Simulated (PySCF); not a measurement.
**What settings do to a single point of [Pt(SH)(C2H4)]−**

The sound run of [Pt(SH)(C2H4)]− (singlet) uses PySCF 2.14.0, RKS B3LYP, Pt def2-SVP with ECP60, S def2-SVP, H def2-SVP, C def2-SVP; non-relativistic Hamiltonian with scalar-relativistic core potentials where named; density fitting; no spin-orbit coupling, grid (50, 194), threshold 1e-8 Eh and 55 cycles, at the relaxed geometry:

```xyz
9

Pt    0.0000    0.0138   -0.0617
S     0.0000   -0.0304    2.2611
H     0.0000    1.3056    2.5242
C     0.7130   -0.0049   -2.0334
C    -0.7130   -0.0049   -2.0334
H     1.2640   -0.9246   -2.2772
H     1.2620    0.9120   -2.2918
H    -1.2640   -0.9246   -2.2772
H    -1.2620    0.9120   -2.2918
```

There Pt1 has a Mulliken charge of -0.50 e and the dipole about the centre of mass is 2.56 D. Each run below changes one thing and starts from free metal ions and neutral atoms unless it says otherwise; with 55 cycles, smearing, a level shift and second-order steps follow where DIIS fails, and their cycles count. Energy shifts count from the sound run.

| change | outcome | cycles | energy shift (eV) | largest force component (eV/Å) | charge on Pt1 (e) | dipole about the centre of mass (D) |
| --- | --- | --- | --- | --- | --- | --- |
| threshold 0.0001 | converged | 7 | 0.0002 | 0.01 | -0.50 | 2.57 |
| start from the bare core Hamiltonian, limit 76 cycles | converged | 18 | 0.0000 | 0.01 | -0.50 | 2.56 |
| all coordinates × 1.05 | converged | 11 | 0.53 | 1.38 | -0.46 | 2.80 |

(1) How does the run with this change end: charge changed by -3, spin kept, limit 57 cycles?

Forces carry noise of the integration grid, about 0.01 to 0.03 eV/Å.

Results:

(1) outcome refused.

Cost: 5 of the runs behind this (PySCF; inputs of 9 atoms) took 3 to 17 s of wall time each (median 4.1 s), on 2 threads of Arm Neoverse V2. The hosts were shared, so the times are rough.
